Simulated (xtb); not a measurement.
C₅H₅In, triplet, at the geometry of the source list (GFN-xTB shapes and energies of metal compounds can be far from the true ones) (the spin is typed, not shown lowest). Base run: xtb with GFN2-xTB.

xtb was given this input:
```
$ xtb mol.xyz --gfn 2 --uhf 2 --json

# file mol.xyz
11

In     1.50180000     0.15170000    -1.54640000
C      0.36990000    -1.04090000     0.48350000
C     -0.63820000    -0.90110000    -0.48390000
C     -0.91920000     0.46900000    -0.62320000
C     -0.08390000     1.17480000     0.25720000
C      0.71380000     0.24120000     0.94120000
H      0.72700000    -1.97450000     0.89300000
H     -1.19070000    -1.70740000    -0.94410000
H     -1.72360000     0.89110000    -1.20750000
H     -0.13520000     2.23310000     0.46670000
H      1.37820000     0.46310000     1.76370000
```

The base run was repeated with changes; each row names its change, and settings that it needs were set with it.

| change | ΔE vs base (kcal/mol) | dipole (D) | SCF cycles |
|---|---|---|---|
| base | 0.000 | 1.83 | 28 |
| etemp = 3000 | -18.65 | 1.23 | 13 |
| acc = 0.1 | 0.000 | 1.83 | 32 |
| acc = 30 | 0.000 | 1.83 | 24 |
